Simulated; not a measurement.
Isolated molecules relaxed with PBE0-D4/def2-TZVP; ΔE leaves out vibrations. CBS: MP2 limit from def2 TZ/QZ plus the TZ coupled-cluster correction, frozen cores. Functionals use def2-TZVPP. def2 core potentials past Kr. For Br, In outer-core shells are correlated without core-valence functions, which leaves a few kJ/mol of doubt a bond. Scalar relativity is left out up to krypton.

Reaction (formal exchange of groups at the In–F bond): `[F][In]([F])[Br]` + `CC(C)=CBr` → `[F][In]([Br])[Br]` + `CC(C)=CF`

CCSD(T)/CBS gives -0.56 eV.

Q: Another level gave -0.64 eV. Which?
A. PBE0/def2-TZVPP
B. SCS-MP2/def2-TZVPP
C. r2SCAN/def2-TZVPP
D. CCSD(T)/def2-TZVPP

A: C. r2SCAN -0.64, CCSD(T)/def2-TZVPP -0.58, PBE0 -0.70, SCS-MP2/def2-TZVPP -0.52 eV.

Largest T1 diagnostic among the species: 0.014.

In def2-TZVPP, CCSD(T) changes the Hartree–Fock value by +0.31 eV (the triples alone add +0.05 eV) and MP2 changes it by +0.40 eV. The D4 term adds +0.04 eV with B3LYP and +0.02 eV with PBE0; it sums over pairs of atoms, weighted by their polarisabilities, and B3LYP, whose exchange is more repulsive, gets the larger term. From PBE to PBE0 (25 % exact exchange), in def2-TZVPP and without D4, ΔE moves by −0.09 eV.

B3LYP here is the variant with VWN-RPA as its local correlation; programs differ in this.

CCSD(T)/CBS has its own doubt, a few kJ/mol and more with outer-core shells, so smaller differences from it don't rank the levels.

Wall times of runs on species here (4 to 12 atoms): PBE0-D4/def2-TZVPP single point (4 runs), 1.8 to 7.5 s each; PBE0-D4/def2-TZVP relaxation (4 runs), 13 to 56 s each; CCSD(T)/def2-TZVPP single point (4 runs), 34 s to 7.5 min each; PBE0-D4/def2-TZVP vibrational analysis (3 runs), 47 s to 7.5 min each. They ran on 2 to 4 threads of various Arm Neoverse and Intel Xeon processors (where recorded). Some hosts were shared, so the times are rough. The program was a development build.
